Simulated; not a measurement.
Abridged output of a molecular run:

```
Functional definition: HF
1806 factors; integrals over basis functions are off by at most 1.2e-3 eV
mean field evaluation 1: about -19064.9557 eV, gradient 4.0e1 eV
mean field evaluation 2: about -19065.1795 eV, gradient 4.0e1 eV
mean field evaluation 4: about -19069.5799 eV, gradient 4.3e0 eV
mean field evaluation 8: about -19069.6626 eV, gradient 2.6e-1 eV
mean field evaluation 16: about -19069.6631 eV, gradient 2.0e-6 eV
mean field -19069.66312144 eV, -700.7971938308 hartree, gradient 2.0e-6 eV, S^2 0.000000; 0 other end points of the search recorded, 0 dependent functions left out
13 core orbitals not correlated: weight in the atoms' cores, before any rotation towards them, 1.000 or more for the frozen orbitals, at most 0.000 for the correlated occupied ones
reference -19069.66312144 eV, -700.7971938308 hartree; 15, 15 occupied and 289, 289 virtual orbitals, 1806 factors
second order -20.39601102 eV of doubles, -0.00000000 eV of singles
cycle   1  -21.65690718 eV  change    -1.3e0 eV  update   1.0e-1
cycle   2  -22.26934547 eV  change   -6.1e-1 eV  update   3.2e-2
cycle   3  -22.35988394 eV  change   -9.1e-2 eV  update   1.5e-2
cycle   4  -22.35060381 eV  change    9.3e-3 eV  update   4.8e-3
cycle   5  -22.34970409 eV  change    9.0e-4 eV  update   2.1e-3
cycle   6  -22.34950597 eV  change    2.0e-4 eV  update   6.3e-4
cycle   7  -22.34936170 eV  change    1.4e-4 eV  update   2.1e-4
cycle   8  -22.34942811 eV  change   -6.6e-5 eV  update   8.1e-5
cycle   9  -22.34944550 eV  change   -1.7e-5 eV  update   2.5e-5
perturbative correction -0.85796642 eV, -0.0315296843 hartree
Total energy: -19092.87053335 eV, -701.6500504882 hartree
```

Its atoms:

Cartesian coordinates in Å:
```
C 1.520 1.524 -0.068
Si 0.312 0.124 -0.437
Si -1.848 1.003 -0.679
B 0.257 -1.274 1.013
N 0.214 -2.627 0.714
H 1.493 2.287 -0.849
H 1.271 2.000 0.883
H 2.542 1.144 0.002
H 0.659 -0.493 -1.759
H -1.899 2.068 -1.722
H -2.321 1.605 0.600
H -2.818 -0.060 -1.064
H 0.226 -0.965 2.173
H 0.152 -3.346 1.417
H 0.238 -2.989 -0.225
```

(1) Which basis set was used?
A. def2-TZVPPD
B. def2-SVPD
C. cc-pV(D+d)Z
D. def2-TZVPP

(2) Write the keys of the input that set method, charge and spin (a neutral closed shell needs none for the last two).

Results:

(1) D. It gives 317 functions.

(2) 
```yaml
correlation: {method: ccsd_t}
```

Wall-clock time of a run on this molecule (15 atoms): CCSD(T)/def2-TZVPP single point, 16 min. It ran on 4 threads of Arm Neoverse V2. The host was shared, so the time is rough. The program was a development build.
